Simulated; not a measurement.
The silicon ion Si5+, configuration 1s1 2s2 2p5 3p1 (not the ground configuration). All-electron calculation, scalar-relativistic Kohn-Sham, r2SCAN, spin-polarised, spherical densities, finite nucleus; open shells are filled with parallel spins first; meta-GGA in the generalised Kohn-Sham scheme; Fermi nuclear charge, rms radius 3.1224 fm. Program: a radial shooting solver on a logarithmic mesh with Libxc functionals.

Normalised radial functions P(r) = r R(r), r in bohr:

| r | 2p up |
|---|---|
| 0.005056 | 0.0028 |
| 0.006377 | 0.0044 |
| 0.008042 | 0.0069 |
| 0.01006 | 0.0105 |
| 0.01269 | 0.0164 |
| 0.016 | 0.0253 |
| 0.02018 | 0.0390 |
| 0.02525 | 0.0588 |
| 0.03184 | 0.0891 |
| 0.04015 | 0.1336 |
| 0.05063 | 0.1973 |
| 0.06386 | 0.2862 |
| 0.07989 | 0.4013 |
| 0.1007 | 0.5540 |
| 0.1271 | 0.7392 |
| 0.1602 | 0.9476 |
| 0.2005 | 1.1500 |
| 0.2528 | 1.3253 |
| 0.3188 | 1.4220 |
| 0.4021 | 1.3992 |
| 0.503 | 1.2492 |
| 0.6344 | 0.9835 |
| 0.8 | 0.6666 |
| 1.009 | 0.3759 |
| 1.262 | 0.1749 |
| 1.592 | 0.0615 |
| 2.007 | 0.0156 |
| 2.532 | 0.0025 |
| 3.167 | 0.0002 |
| 3.994 | 0.0000 |
| 5.037 | 0.0000 |

2p up: eigenvalue -230.07 eV, 0 radial nodes, <r> = 0.459 bohr, 90 % of the charge inside 0.758 bohr.

Empty levels of this run are not shown, since the potential may be unsettled where no density lies.

Cost: the run behind this took 0.33 s (wall time) on one thread (processor not recorded).
